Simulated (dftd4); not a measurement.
AgF, charge -1, doublet, at a GFN2-xTB geometry (such geometries of metal compounds can be far from the true shape) (the multiplicity is a formal guess).

Input for dftd4:
```
$ dftd4 mol.xyz --func b3lyp --charge -1 --json dftd4.json --noedisp --property

# file mol.xyz
2

Ag    -0.00000000    -0.00000000    -0.38161718
F      0.00000000     0.00000000     1.99288972
```

Q: What does this run give for the partial charges in atom order, dispersion energy?

A: 
* **partial charges in atom order**: Ag1 -0.18, F2 -0.82
* **dispersion energy**: -0.95 kcal/mol
